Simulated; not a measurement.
A set of 12 reactions (redistribution), with CCSD(T)/CBS values in kJ/mol:

```csv
reaction,ΔE
`N[SiH2][CH2][GeH2][NH2]` + `[SH][GeH2][Cl]` → `N[SiH2][GeH2][SH]` + `[NH2][GeH2][CH2]Cl`,149.8
`O=C=[N][GeH]([F])[Cl]` + `[F][Ge]([SH])([Cl])[Cl]` → `[F][GeH]([SH])[Cl]` + `O=C=[N][Ge]([F])([Cl])[Cl]`,6.4
`C=[C](C)[GeH2][F]` + `BN` → `[F][GeH3]` + `BNC(=C)C`,31.2
`C=[CH][Ga]([F])[F]` + `C[O][SnH3]` → `C[O][Ga]([F])[F]` + `C=[CH][SnH3]`,2.2
`C=C[SiH2]O` + `O=C1C[SiH]1[SiH2]O` → `C=C[SiH](O)[SiH2]O` + `O=C1C[SiH2]1`,21.3
`CBO[SiH2]F` + `S=[CH][GeH3]` → `CBC=S` + `F[SiH2][O][GeH3]`,66.5
`O=C=[N][GeH]([F])[Cl]` + `N#[C][GeH3]` → `N#[C][GeH]([F])[Cl]` + `O=C=[N][GeH3]`,28.5
`C[NH][In]([CH3])[F]` + `NC(Cl)=[Se]` → `C[NH][In]([CH3])[Cl]` + `NC(F)=[Se]`,-53.5
`N[SiH2][SeH]` + `[CH3][In]([F])[F]` → `[F][In]([F])[SeH]` + `C[SiH2]N`,-34.5
`C#CB(O)F` + `B[SiH](C)N=C` → `C=NB(O)F` + `B[SiH](C)C#C`,-16.0
`C[O][InH][Cl]` + `C/C(Cl)=N\[SiH3]` → `C[O][In]([Cl])[Cl]` + `C/C=N\[SiH3]`,-121.5
`N[SiH2][SiH2]N` + `N=C(N)[TeH]` → `N[SiH2][TeH]` + `N=C(N)[SiH2]N`,-99.9
```

Isolated molecules relaxed with PBE0-D4/def2-TZVP; ΔE leaves out vibrations. CCSD(T)/CBS adds triple-zeta CCSD(T) − MP2 to the extrapolated MP2 energy (def2 sets, frozen cores). This one scheme is used for every species. Double bonds are as drawn, so ΔE can hold a change between cis and trans. DFT in def2-TZVPP. B3LYP here is the variant with VWN-RPA as its local correlation; programs differ in this. Elements past krypton have def2 core potentials. For Ga, Ge, In, Se, Sn, Te outer-core shells are correlated without core-valence functions, which leaves a few kJ/mol of doubt a bond. Scalar relativity is left out up to krypton. Each species was taken in one conformer, which may not be the lowest.

Question: Give the mean, mean absolute and largest difference (level minus CCSD(T)/CBS, kJ/mol) for: PBE-D4, PBE0-D4, B3LYP-D4, ωB97X-V, ωB97M-V, B2PLYP, PBE, r2SCAN, HF/def2-TZVPP, MP2/def2-TZVPP, CCSD/def2-TZVPP, SCS-MP2/def2-QZVPP, MP2/CBS(def2), CCSD/CBS(def2). (An estimate is asked.)

Answer: the program gave:
| level | mean | mean absolute | largest |
| --- | --- | --- | --- |
| PBE-D4 | 0.5 | 6.5 | 20.7 |
| PBE0-D4 | -1.8 | 4.4 | 11.1 |
| B3LYP-D4 | -0.5 | 3.7 | 9.8 |
| ωB97X-V | -1.7 | 3.0 | -12.0 |
| ωB97M-V | -1.3 | 3.4 | -12.6 |
| B2PLYP | -1.0 | 2.3 | -4.9 |
| PBE | 0.0 | 6.5 | 18.5 |
| r2SCAN | -0.9 | 4.7 | 13.1 |
| HF/def2-TZVPP | -7.8 | 10.5 | -38.6 |
| MP2/def2-TZVPP | 0.4 | 3.7 | -12.8 |
| CCSD/def2-TZVPP | -1.9 | 3.2 | -12.6 |
| SCS-MP2/def2-QZVPP | -0.2 | 2.0 | 6.3 |
| MP2/CBS(def2) | 1.3 | 3.1 | 8.3 |
| CCSD/CBS(def2) | -1.0 | 1.7 | -5.1 |

The largest T1 diagnostic in the set is 0.019, for `CBC=S` (customary mark 0.02).

CCSD(T)/CBS is a level of theory with its own doubt, and the functionals carry their triple-zeta basis error, so these figures describe this set and don't rank the functionals.

Wall-clock times of runs on species here (5 to 15 atoms): PBE-D4/def2-TZVPP single point (47 runs), 0.7 to 11 s each on 2 to 4 threads, plus one NVIDIA H100 GPU for 3 of the runs; B3LYP-D4/def2-TZVPP single point (47 runs), 0.8 to 11 s each on 2 to 4 threads, plus one NVIDIA H100 GPU for 3 of the runs; B97M-V/def2-TZVPP single point (36 runs), 1.8 to 19 s each on 2 to 4 threads; CCSD(T)/def2-QZVPP single point (3 runs), 11 to 18 s each on 2 threads, plus one NVIDIA H100 GPU for 2 of the runs; PBE0-D4/def2-TZVP relaxation (47 runs), 3.3 s to 2 min each on 2 to 4 threads, plus one NVIDIA H100 GPU for 5 of the runs; PBE0-D4/def2-TZVP vibrational analysis (35 runs), 9 s to 5.2 min each on 2 to 4 threads, plus one NVIDIA H100 GPU for one of the runs. They ran on various AMD EPYC, Arm Neoverse and Intel Xeon processors (where recorded). Some hosts and some GPUs were shared, and the program was a development build.
